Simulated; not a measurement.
Reactions of BrCl2Ga (`[Cl][Ga]([Cl])[Br]`).

Computed with an electronic-structure code on PBE0-D4/def2-TZVP structures; ΔE is electronic, products minus reactants. CCSD(T)/CBS adds triple-zeta CCSD(T) − MP2 to the extrapolated MP2 energy (def2 sets, frozen cores). This one scheme is used for every species, atoms too. DFT in def2-TZVPP. No spin–orbit coupling; open shells (•) take unrestricted orbitals. Spin–orbit coupling would lower the free atoms: a little for Cl; clearly for Br, Ga. def2 core potentials past Kr. For Br, Ga, In, Nb, Ta outer-core shells are correlated without core-valence functions, so the limit isn't a true one: a few kJ/mol of doubt a bond, and 10 to 20 or more in all where bonds break to atoms. Scalar relativity is left out up to krypton. One conformer a species, not always the lowest.

| reaction | ωB97M-V (kJ/mol) | CCSD/CBS(def2) (kJ/mol) | PBE-D4 (kJ/mol) | CCSD(T)/CBS(def2) (kJ/mol) |
| --- | --- | --- | --- | --- |
| `[Cl][Ga]([Cl])[Br]` → Br• + 2 Cl• + Ga• | 1050 | 1040 | 1070 | 1068 |
| `[Cl][Ga]([Cl])[Br]` + `[F][Nb]([F])([F])([F])[Cl]` → `[F][Ga]([Cl])[Br]` + `[F][Nb]([F])([F])([Cl])[Cl]` | 68 | 66 | 62 | 62 |
| `[Cl][Ga]([Cl])[Br]` + `BOC[SiH2]Br` → `[Cl][Ga]([Br])[Br]` + `BOC[SiH2]Cl` | -13 | -13 | -13 | -12 |
| `[Cl][Ga]([Cl])[Br]` + HCl → `[Cl][Ga]([Cl])[Cl]` + HBr | 11 | 13 | 12 | 13 |
| `[Cl][Ga]([Cl])[Br]` + H₂ → `[Cl][GaH][Br]` + HCl | 83 | 82 | 83 | 85 |
| `[Cl][Ga]([Cl])[Br]` + `[SiH3]O[SiH2]O[SiH3]` → `[Cl][GaH][Br]` + `[SiH3]O[SiH](Cl)O[SiH3]` | -16 | -12 | -15 | -12 |
| `[Cl][Ga]([Cl])[Br]` + `[NH]=[Ta]([NH2])([Cl])[Cl]` → `[NH2][Ga]([Cl])[Br]` + `[NH]=[Ta]([Cl])([Cl])[Cl]` | 12 | 8 | 12 | 7 |
| `[Cl][Ga]([Cl])[Br]` + `C=[CH][InH2]` → `C=[CH][Ga]([Cl])[Cl]` + `[Br][InH2]` | -55 | -60 | -56 | -59 |
| `[Cl][Ga]([Cl])[Br]` + `CNC` → `C[N](C)[Ga]([Cl])[Cl]` + HBr | 75 | 69 | 71 | 66 |
| `[Cl][Ga]([Cl])[Br]` + H₂O → `[OH][Ga]([Cl])[Br]` + HCl | 55 | 56 | 53 | 55 |

Largest T1 diagnostic: 0.021, for `[F][Nb]([F])([F])([Cl])[Cl]`.

Wall times of runs on species here (2 to 13 atoms): PBE-D4/def2-TZVPP single point (24 runs), 0.1 to 4.7 s each on 2 to 4 threads, plus one NVIDIA H100 GPU for one of the runs; PBE0-D4/def2-TZVP vibrational analysis (21 runs), 0.15 s to 4.2 min each on 2 to 4 threads, plus one NVIDIA H100 GPU for one of the runs. They ran on various AMD EPYC, Arm Neoverse and Intel Xeon processors (where recorded). Some hosts and some GPUs were shared, and the program was a development build.
